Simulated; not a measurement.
Q: Species: Pa LXIII. Configuration: [Ar] 3d10 4s1. All-electron calculation, scalar-relativistic Kohn-Sham, PBE, spin-polarised, spherical densities, finite nucleus; open shells are filled with parallel spins first (spin-orbit coupling, left out, can overturn this in heavy ions); Fermi nuclear charge, rms radius 5.6995 fm. Program: a radial shooting solver on a logarithmic mesh with Libxc functionals. Some entries of the table are withheld. Estimate them.

| orbital | occ. | eigenvalue (eV) | <r> (bohr) | r(max) (bohr) |
|---|---|---|---|---|
| 1s up | 1 | -116771.2 | 0.01388 | 0.008290 |
| 1s down | 1 | -116769.3 | 0.01388 | 0.008290 |
| 2s up | 1 | -24822.96 | 0.05814 | 0.04907 |
| 2s down | 1 | -24821.80 | 0.05814 | 0.04907 |
| 2p up | 3 | -21350.09 | 0.05396 | 0.04176 |
| 2p down | 3 | -21348.98 | 0.05396 | 0.04177 |
| 3s up | 1 | -8882.550 | (1) | 0.1375 |
| 3s down | 1 | -8880.460 | (2) | 0.1375 |
| 3p up | 3 | -7902.679 | 0.1503 | (3) |
| 3p down | 3 | -7900.441 | 0.1502 | (4) |
| 3d up | 5 | -7078.967 | 0.1357 | 0.1133 |
| 3d down | 5 | -7077.049 | 0.1357 | 0.1133 |
| 4s up | 1 | -4440.823 | 0.2890 | 0.2874 |
| 4s down | 0 | -4431.779 | 0.2888 | 0.2873 |

A: 
(1) 3s up <r> (bohr): 0.1474
(2) 3s down <r> (bohr): 0.1474
(3) 3p up r(max) (bohr): 0.1394
(4) 3p down r(max) (bohr): 0.1394

Timing: the calculation behind this took 0.16 s (wall time) on one thread (processor not recorded).
